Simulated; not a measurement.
Two structures of CH₉NOSi, closed shell, reached by relaxing down either side of one saddle point (PBE0-D4/def2-TZVP). Energies are electronic, without zero-point energy. Program: an electronic-structure code. Basis: def2-TZVPP and def2-QZVPP. Cores are frozen in the correlated methods. Extrapolation: Hartree–Fock as exp(−7.88 √X), correlation as X^−2.97. First:

```
13
angstrom
Si 0.0368 0.9350 1.1768
C -0.7398 -0.7434 1.2191
H 1.4849 0.8686 1.5256
H -0.6064 1.8762 2.1402
O -0.1481 1.5260 -0.3664
H 0.0023 -1.3975 -2.7091
N 0.6394 -1.0753 -1.9914
H -0.5864 -1.2108 2.1952
H -1.8144 -0.6814 1.0329
H -0.2862 -1.3723 0.4477
H 0.0691 2.4489 -0.5027
H 0.3846 -0.1188 -1.7657
H 1.5643 -1.0552 -2.4023
```

Second:

Si1  (0.581, 1.314, -0.143)
C2  (-0.907, -2.084, 1.178)
H3  (1.501, 0.636, 0.796)
H4  (-0.800, 1.443, 0.393)
O5  (1.275, 2.801, -0.316)
H6  (-0.483, -1.740, 0.234)
N7  (0.409, 0.383, -1.563)
H8  (-0.597, -1.412, 1.979)
H9  (-1.995, -2.089, 1.110)
H10  (-0.552, -3.092, 1.394)
H11  (0.826, 3.434, -0.878)
H12  (-0.448, 0.364, -2.089)
H13  (1.191, 0.041, -2.096)
(Å)

Q: Which bonds change from the first to the second?

A: CH₆OSi ([CH3][SiH2][OH]) + NH₃ → SiNH₅O ([NH2][SiH2][OH]) + CH₄; bonds formed: Si1–N7, C2–H6; bonds broken: Si1–C2, H6–N7.

Q: Give the saddle point's structure and its height above each. (To be estimated.)

A: By the calculation: 2.226 eV above the first and 2.806 eV above the second (CCSD(T) at an estimated basis limit (MP2 extrapolated from triple and quadruple zeta, plus CCSD(T) − MP2 in triple zeta)).
```
13
angstrom
Si 0.3315 0.7253 0.2586
C -0.6080 -1.2711 0.9117
H 1.4973 0.2246 1.0159
H -0.9731 1.2559 0.7365
O 1.0470 2.1574 -0.2712
H -0.1949 -0.9484 -0.5376
N 0.1904 -0.1957 -1.3648
H -0.5443 -0.8994 1.9397
H -1.6719 -1.4678 0.7256
H -0.0765 -2.2331 0.9153
H 0.4489 2.8799 -0.4631
H -0.5086 0.1385 -2.0161
H 1.0624 -0.3661 -1.8506
```

T1 diagnostic: at most 0.011.

Labels in which every atom is bracketed show which atoms are joined, not bond orders.

For scale, one of the runs: CCSD(T)/def2-TZVPP, 261 basis functions, launched by `dft run in.yaml --threads 4 --pin off --events-out ev --progress --plain --max-ram 9574MiB`. Time: 3.1 min of wall clock on 4 CPU threads of an Intel Xeon; the host was shared. Peak host memory: 6.2 GiB.
